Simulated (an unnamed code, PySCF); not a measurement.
Energy difference R1 + R2 → P1, each structure at its B3LYP-D3(BJ)/def2-TZVP stationary point, reached from a drawn start; harmonic modes at that level show minima.
R1: H2O (SMILES O), charge 0, multiplicity 1.
R2, CH5O2 (SMILES C[O].O) (charge 0, multiplicity 2):
```csv
atom,x (Å),y (Å),z (Å)
C,-0.7221,-0.4748,-0.8995
O,-0.7118,0.8452,-0.5496
H,0.2808,-0.9198,-0.8342
H,-1.3047,-0.9898,-0.1099
H,-1.2047,-0.6685,-1.8639
O,1.2928,0.3553,1.4395
H,0.6393,0.8020,0.8787
H,1.7306,1.0505,1.9389
```
P1, CH7O3 (SMILES C[O].O.O) (charge 0, multiplicity 2):
```xyz
11

C      0.023    -0.710    -1.492
O      0.862     0.357    -1.461
H      0.455    -1.589    -0.987
H     -0.833    -0.446    -0.824
H     -0.349    -0.954    -2.493
O      1.092     0.957     1.274
H      1.248     0.801     0.322
H      1.833     0.561     1.742
O     -1.528    -0.011     1.159
H     -2.155     0.688     1.369
H     -0.648     0.345     1.391
```

P less R. No zero-point or thermal terms; singlets are restricted closed shells; open shells are unrestricted. One arrangement of each flexible species, with no search for the lowest. No counterpoise correction.

Codes used: unnamed code; PySCF for the D3/D4 terms. No computed number here is a measurement.

Task: One of these levels gives -8.49 kcal/mol for the reaction energy. Which?
A. HF/aug-cc-pVTZ
B. BHLYP-D4/def2-TZVPPD
C. revPBE-D4/def2-TZVPPD

Result: C, revPBE-D4/def2-TZVPPD. The others give -2.59 (HF/aug-cc-pVTZ), -7.82 (BHLYP-D4/def2-TZVPPD)
